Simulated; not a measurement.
Species: Re. Configuration: [Xe] 4f14 5d5 6s2.

Calculated with a radial shooting solver on a logarithmic mesh with Libxc functionals: scalar-relativistic Kohn-Sham, MS2 meta-GGA, spin-unpolarised, spherical densities, finite nucleus; meta-GGA in the generalised Kohn-Sham scheme; Fermi nuclear charge, rms radius 5.3698 fm.

Energy parts (eV):
total: -454128.70
kinetic: 501694.07
electron-nucleus: -1124041.21
Hartree: 177177.67
exchange-correlation: -8959.25

Orbitals (lengths in bohr, moments of r in powers of bohr):
| orbital | occ. | eigenvalue (eV) | <r^2> |
|---|---|---|---|
| 1s | 2 | -71688.76 | 0.0004478 |
| 2s | 2 | -12439.17 | 0.006869 |
| 2p | 6 | -10850.73 | 0.005708 |
| 3s | 2 | -2885.387 | 0.04447 |
| 3p | 6 | -2415.365 | 0.04535 |
| 3d | 10 | -1883.418 | 0.03766 |
| 4s | 2 | -604.9762 | 0.2187 |
| 4p | 6 | -450.5390 | 0.2491 |
| 4d | 10 | -256.6830 | 0.2891 |
| 5s | 2 | -85.3223 | 1.207 |
| 5p | 6 | -47.1109 | 1.657 |
| 4f | 14 | -42.3732 | 0.4195 |
| 6s | 2 | -5.9650 | 10.70 |
| 5d | 5 | -5.3760 | 4.543 |

The highest occupied level is 5d at -5.376 eV. The density falls to 0.001 e/bohr^3 at r = 4.69 bohr. For comparison, the ionisation energy in NIST's Atomic Spectra Database is 7.834 eV (measured). In exact Kohn-Sham theory the highest level is minus the ionisation energy, but local and semilocal functionals leave it too shallow, through self-interaction and a potential that decays too fast; potentials with the right tail come closer. Summed over all electrons, <r^2> = 67.95 bohr^2, which gives a Langevin (diamagnetic) susceptibility term of -53.8 x 10^-6 cm^3/mol.

Run on one thread of a shared host, so times are rough (Arm Neoverse N1): 0.19 s of CPU time, 0.19 s wall, 13 iterations on 2440 mesh points.

Beside tabulated values, note that spin-unpolarised runs miss the spin-polarisation part of the exchange energy of open shells.
